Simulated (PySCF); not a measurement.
Molecule: SMILES Brc1ccsc1, C4H3BrS.

Numbering as in the mapped SMILES `[Br:1][c:2]1[cH:3][cH:4][s:5][cH:6]1` (H(Xn): hydrogen on atom n).

Geometry PBE0-D3(BJ)/def2-SVP throughout; GIAO in PySCF 2.14.0 with density-fitted response routines, gas phase, one conformer, non-relativistic; equivalent atoms averaged; functional PBE0.

For orientation, def2-SVP gives these shifts δ (against HBr, TMS, CS2 at the same level): Br1 394.3, C4 127.1, C6 124.8, C2 125.0, C3 126.6, S5 224.3, H(C4) 6.89, H(C6) 6.72, H(C3) 6.75 ppm.

A run gave: Br1 453.3, C4 133.2, C6 131.1, C2 130.5, C3 135.5, S5 229.4, H(C4) 7.17, H(C6) 7.05, H(C3) 7.08 ppm (shifts δ (against HBr, TMS, CS2 at the same level)).

Which basis set was used in that run?
A. pcSseg-2
B. STO-3G
C. pcSseg-0
D. pcSseg-1

Answers

D. S5 tells them apart best: pcSseg-1 gives 229.4, pcSseg-2 gives 253.0, pcSseg-0 gives 205.2, STO-3G gives 97.3 ppm.

Time and hardware: 5 timed runs behind this (inputs of 9 atoms) took 6.7 to 28 s of wall time each (median 23 s), on one thread of Arm Neoverse N1 or Intel Xeon Platinum 8259CL (where recorded). Some hosts were shared, so the times are rough.
